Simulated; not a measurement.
Md+, configuration [Rn] 5f13 7s1.

Method: scalar-relativistic Kohn-Sham, LB94 model potential, spin-polarised, spherical densities, finite nucleus; open shells are filled with parallel spins first (spin-orbit coupling, left out, can overturn this in heavy ions); Fermi nuclear charge, rms radius 5.89 fm (estimated from 0.836 A^(1/3) + 0.57 fm); computed with a radial shooting solver on a logarithmic mesh with Libxc functionals.

Energy parts (eV):
kinetic: 1193519.00
electron-nucleus: -2503375.54
Hartree: 356141.53
(The LB94 potential has no energy functional, so no total or exchange-correlation energy is given.)

Orbitals (lengths in bohr, moments of r in powers of bohr):
orbital,occ.,eigenvalue (eV),<r^4>
1s up,1,-146658.6,1.163e-07
1s down,1,-146658.6,1.163e-07
2s up,1,-28489.74,0.00001514
2s down,1,-28489.73,0.00001514
2p up,3,-22797.31,0.00001536
2p down,3,-22797.31,0.00001536
3s up,1,-7415.666,0.0005326
3s down,1,-7415.617,0.0005326
3p up,3,-5869.283,0.0006883
3p down,3,-5869.220,0.0006882
3d up,5,-4715.212,0.0005396
3d down,5,-4715.170,0.0005396
4s up,1,-1997.123,0.01033
4s down,1,-1996.998,0.01033
4p up,3,-1495.766,0.01511
4p down,3,-1495.685,0.01511
4d up,5,-1056.600,0.01845
4d down,5,-1056.528,0.01845
4f up,7,-614.9760,0.01840
4f down,7,-614.8751,0.01840
5s up,1,-469.0704,0.1648
5s down,1,-468.9963,0.1646
5p up,3,-306.3116,0.2847
5p down,3,-306.1431,0.2842
5d up,5,-155.4690,0.5482
5d down,5,-155.1994,0.5470
5f up,7,-19.3499,4.437
5f down,6,-19.0341,4.810
6s up,1,-76.2467,4.023
6s down,1,-75.8191,4.078
6p up,3,-38.9869,11.61
6p down,3,-38.8492,12.18
7s up,1,-14.4311,202.0
7s down,0,-15.3590,188.8

The highest occupied level is 7s up at -14.431 eV. The configuration is held as typed, so some empty levels lie below it. Summed over all electrons, <r^2> = 63.33 bohr^2, which gives a Langevin (diamagnetic) susceptibility term of -50.2 x 10^-6 cm^3/mol. The density falls to 0.001 e/bohr^3 at r = 4.20 bohr. Spin moment in Bohr magnetons: 2. The spin density at the nucleus is 453.2 e/bohr^3 (1s 2.0, 2s 0.9, 3s -4.5, 4s 8.2, 5s -12.5, 6s 12.9, 7s 446.1).

The run behind this took 4.4 s on one thread (processor not recorded).
